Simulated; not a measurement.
Ce II, 57 electrons, occupied as [Xe] 4f1 5d1.75 6s0.25 (fractional occupations, a model configuration).

All-electron calculation, Dirac Kohn-Sham, PBE, spin-unpolarised, spherical densities, point nucleus; open shells fill j = l - 1/2 first. Program: a radial shooting solver on a logarithmic mesh with Libxc functionals.

Energy parts (eV):
part                      energy
total                 -241228.18
kinetic                258825.53
electron-nucleus      -587352.67
Hartree                 93013.27
exchange-correlation    -5714.31

Orbitals (lengths in bohr, moments of r in powers of bohr):
orbital,occ.,eigenvalue (eV),<1/r>
1s1/2,2,-40240.22,63.36
2s1/2,2,-6443.721,14.93
2p1/2,2,-6083.693,14.91
2p3/2,4,-5637.085,13.51
3s1/2,2,-1390.806,5.389
3p1/2,2,-1238.425,5.302
3p3/2,4,-1150.659,4.952
3d3/2,4,-884.3937,4.816
3d5/2,6,-865.5491,4.728
4s1/2,2,-284.7589,2.233
4p1/2,2,-228.1714,2.129
4p3/2,4,-209.3237,2.015
4d3/2,4,-116.4570,1.797
4d5/2,6,-113.1546,1.768
5s1/2,2,-44.7764,0.8732
5p1/2,2,-29.4515,0.7691
5p3/2,4,-26.7432,0.7281
4f5/2,1,-9.7612,1.210
4f7/2,0,-9.4314,1.198
6s1/2,0.25,-7.7884,0.3085
5d3/2,1.75,-7.5986,0.4674
5d5/2,0,-7.3876,0.4581

The highest occupied level is 5d3/2 at -7.599 eV. The configuration is held as typed, so some empty levels lie below it. The density falls to 0.001 e/bohr^3 at r = 4.46 bohr. Summed over all electrons, <r^2> = 60.91 bohr^2, which gives a Langevin (diamagnetic) susceptibility term of -48.2 x 10^-6 cm^3/mol.

The run behind this took 0.13 s of wall time on one thread (processor not recorded).
